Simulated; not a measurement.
Fm LXXVII, 24 electrons, occupied as [Ar] 3d6 (the NIST ground configuration). Method: scalar-relativistic Kohn-Sham, BLYP, spin-polarised, spherical densities, finite nucleus; open shells are filled with parallel spins first (spin-orbit coupling, left out, can overturn this in heavy ions); Fermi nuclear charge, rms radius 5.89 fm (estimated from 0.836 A^(1/3) + 0.57 fm); computed with a radial shooting solver on a logarithmic mesh with Libxc functionals.

Unscreened Slater integrals over Kohn-Sham orbitals (eV). They are taken over the spin-up orbitals. Empty in this configuration: 4s.

integral    value
F0(3d,3d)  209.03
F2(3d,3d)  107.92
F4(3d,3d)  69.789
F0(3d,3p)  195.39
F2(3d,3p)  93.754
G1(3d,3p)  100.63
G3(3d,3p)  67.272
F0(3d,3s)  199.29
G2(3d,3s)  84.495
F0(3d,4s)  123.84
G2(3d,4s)  12.679
F0(3p,3p)  187.84
F2(3p,3p)  93.234
F0(3p,3s)  190.65
G1(3p,3s)  124.12
F0(3p,4s)  121.57
G1(3p,4s)  13.114
F0(3s,3s)  194.06
F0(3s,4s)  122.40
G0(3s,4s)  10.040
F0(4s,4s)  99.707

Derived for the open shells (J is the average intra-shell exchange parameter used in DFT+U). 3d: Racah B = F2/49 - 5 F4/441 = 1.411 eV, C = 35 F4/441 = 5.539 eV, C/B = 3.92, F4/F2 = 0.647, J = (F2 + F4)/14 = 12.69 eV.

Time and hardware: the calculation behind this took 0.2 s (wall time) on one thread (processor not recorded).
